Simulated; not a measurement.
Computed with an electronic-structure code on PBE0-D4/def2-TZVP structures; ΔE is electronic, products minus reactants. CBS: MP2 limit from def2 TZ/QZ plus the TZ coupled-cluster correction, frozen cores. DFT in def2-TZVPP. B3LYP here is the variant with VWN-RPA as its local correlation; programs differ in this. One conformer a species, not always the lowest.

Reaction (redistribution): `O[SiH2]C[SiH](O)F` + `O[SiH2]O[SiH](O)O` → `O[SiH](O)O[SiH](O)F` + `O[SiH2]C[SiH2]O`

`O[SiH2]C[SiH](O)F`:

Cartesian coordinates in Å:
```
O -0.895 -0.185 1.639
Si -0.713 1.137 0.641
C 0.705 0.711 -0.480
Si 0.672 -1.036 -1.119
O 0.590 -2.102 0.106
F -0.614 -1.149 -2.067
H -1.592 -0.161 2.296
H -0.437 2.347 1.464
H -1.963 1.373 -0.129
H 1.644 0.855 0.066
H 0.707 1.408 -1.325
H 1.841 -1.398 -1.946
H 0.055 -1.801 0.852
```

`O[SiH2]O[SiH](O)O`:

Cartesian coordinates in Å:
```
O -1.968 -0.143 -0.286
Si -1.200 0.043 1.170
O 0.377 0.189 0.834
Si 1.379 0.325 -0.461
O 0.565 -0.162 -1.790
O 2.721 -0.574 -0.271
H -2.857 0.202 -0.381
H -1.719 1.260 1.844
H -1.406 -1.153 2.018
H 1.847 1.718 -0.543
H -0.394 -0.189 -1.693
H 2.655 -1.515 -0.440
```

`O[SiH](O)O[SiH](O)F`:

Z-matrix (Å, degrees):
```
Si
O 1 1.633
O 1 1.643 2 108.9
O 1 1.623 2 108.7 3 122.1
H 1 1.471 2 113.7 3 -119.8
H 2 0.960 1 117.7 3 29.6
Si 3 1.615 1 142.8 2 -6.7
H 4 0.958 1 118.2 2 -38.2
O 7 1.618 3 112.1 1 -136.5
F 7 1.603 3 105.9 1 -16.1
H 7 1.466 3 113.2 1 101.7
H 9 0.958 7 119.9 3 39.7
```

`O[SiH2]C[SiH2]O`:

Cartesian coordinates in Å:
```
O 1.819 1.242 -0.162
Si 0.226 1.626 -0.279
C -0.770 0.123 -0.795
Si -0.610 -1.298 0.382
O 1.009 -1.380 0.770
H 1.972 0.379 0.242
H -0.329 2.118 1.016
H 0.120 2.713 -1.283
H -0.446 -0.189 -1.794
H -1.829 0.400 -0.863
H -1.412 -1.061 1.614
H -1.045 -2.595 -0.207
H 1.294 -2.079 1.359
```

Problem. Is it downhill or uphill in electronic energy at CCSD(T)/CBS, and by how much? (Best estimate.)

Solution. Computed: Nearly level: ΔE = -0.2 kcal/mol.

Problem. What do these levels give: B3LYP-D4, SCS-MP2/def2-TZVPP, CCSD/def2-TZVPP, CCSD(T)/def2-TZVPP, HF/def2-QZVPP, HF/CBS(def2)? (An estimate is asked.)

Solution. Computed: B3LYP-D4 -0.2, SCS-MP2/def2-TZVPP -0.3, CCSD/def2-TZVPP -0.5, CCSD(T)/def2-TZVPP -0.3, HF/def2-QZVPP -1.3, HF/CBS(def2) -1.3 kcal/mol.

Largest T1 diagnostic among the species: 0.012.

In def2-TZVPP, CCSD(T) changes the Hartree–Fock value by +0.9 kcal/mol (the triples alone add +0.2 kcal/mol) and MP2 changes it by +1.1 kcal/mol.

Wall-clock times of runs on species here (12 to 13 atoms): MP2/def2-QZVPP single point (4 runs), 6 to 13 s each; B3LYP-D4/def2-TZVPP single point (4 runs), 3.5 to 14 s each; CCSD(T)/def2-TZVPP single point (4 runs), 8.5 to 19 s each; PBE0-D4/def2-TZVPP single point (4 runs), 4.8 to 16 s each; PBE0-D4/def2-TZVP relaxation (4 runs), 35 s to 4.3 min each. They ran on one NVIDIA H100 GPU, with 2 threads of AMD EPYC 7R13. The hosts and some GPUs were shared, so the times are rough. The program was a development build.
